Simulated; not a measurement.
Reactions of `O[SiH](O)S[SiH](O)Cl`.

Computed with an electronic-structure code on PBE0-D4/def2-TZVP structures; ΔE is electronic, products minus reactants. CBS: MP2 limit from def2 TZ/QZ plus the TZ coupled-cluster correction, frozen cores. This one scheme is used for every species. For Ge outer-core shells are correlated without core-valence functions, which leaves a few kJ/mol of doubt a bond. Scalar relativity is left out up to krypton. One conformer a species, not always the lowest.

```json
{"reaction": "`O[SiH](O)S[SiH](O)Cl` + `CN[SiH2]F` → `CN([SiH2]F)[SiH](O)O` + `O[SiH](S)Cl`", "CCSD(T)/CBS(def2) (eV)": "0.04"}
{"reaction": "`O[SiH](O)S[SiH](O)Cl` + `CO[SiH2]Cl` → `CO[SiH](O)Cl` + `O[SiH](O)S[SiH2]Cl`", "CCSD(T)/CBS(def2) (eV)": "-0.06"}
{"reaction": "`O[SiH](O)S[SiH](O)Cl` + `[NH2][GeH2][OH]` → `[OH][GeH2][NH][SiH](O)Cl` + `O[SiH](O)S`", "CCSD(T)/CBS(def2) (eV)": "?"}
{"reaction": "`O[SiH](O)S[SiH](O)Cl` + `O[SiH](O)S` → `O[SiH](O)S[SiH](O)O` + `O[SiH](S)Cl`", "CCSD(T)/CBS(def2) (eV)": "-0.07"}
{"reaction": "`O[SiH](O)S[SiH](O)Cl` + `OC[SiH](O)F` → `O[SiH](O)S[SiH](O)O` + `O[SiH](F)CCl`", "CCSD(T)/CBS(def2) (eV)": "-0.54"}
{"reaction": "`O[SiH](O)S[SiH](O)Cl` + CH₃OH → `CO[SiH](O)Cl` + `O[SiH](O)S`", "CCSD(T)/CBS(def2) (eV)": "-0.43"}
{"reaction": "`O[SiH](O)S[SiH](O)Cl` + `CCCCC(C)CC` → `O[SiH](O)S[SiH2]Cl` + `CCCCC(CC)CO`", "CCSD(T)/CBS(def2) (eV)": "?"}
{"reaction": "`O[SiH](O)S[SiH](O)Cl` + `N[Si](F)(F)F` → `O[SiH](O)N[Si](F)(F)F` + `O[SiH](S)Cl`", "CCSD(T)/CBS(def2) (eV)": "-0.06"}
{"reaction": "`O[SiH](O)S[SiH](O)Cl` + `C[SiH](F)CF` → `O[SiH](Cl)CF` + `C[SiH](F)S[SiH](O)O`", "CCSD(T)/CBS(def2) (eV)": "?"}
{"reaction": "`O[SiH](O)S[SiH](O)Cl` + H₂O → `O[SiH](O)O` + `O[SiH](S)Cl`", "CCSD(T)/CBS(def2) (eV)": "-0.41"}
```

(1) Fill in the missing values. (Estimate.)

Largest T1 diagnostic: 0.012, for `O[SiH](O)S[SiH](O)O`.

## Answers

(1) The program gave: `O[SiH](O)S[SiH](O)Cl` + `[NH2][GeH2][OH]` → `[OH][GeH2][NH][SiH](O)Cl` + `O[SiH](O)S`: -0.23 eV; `O[SiH](O)S[SiH](O)Cl` + `CCCCC(C)CC` → `O[SiH](O)S[SiH2]Cl` + `CCCCC(CC)CO`: +2.06 eV; `O[SiH](O)S[SiH](O)Cl` + `C[SiH](F)CF` → `O[SiH](Cl)CF` + `C[SiH](F)S[SiH](O)O`: -0.08 eV.

Wall-clock times of runs on species here (3 to 27 atoms): PBE0-D4/def2-TZVP relaxation (23 runs), 0.8 s to 1.9 min each on 2 to 6 threads, plus one NVIDIA H100 GPU for 10 of the runs; PBE0-D4/def2-TZVP vibrational analysis (13 runs), 0.8 s to 4.2 min each on 2 to 4 threads, plus one NVIDIA H100 GPU for 2 of the runs. They ran on various AMD EPYC and Arm Neoverse processors (where recorded). Some hosts and some GPUs were shared, and the program was a development build.
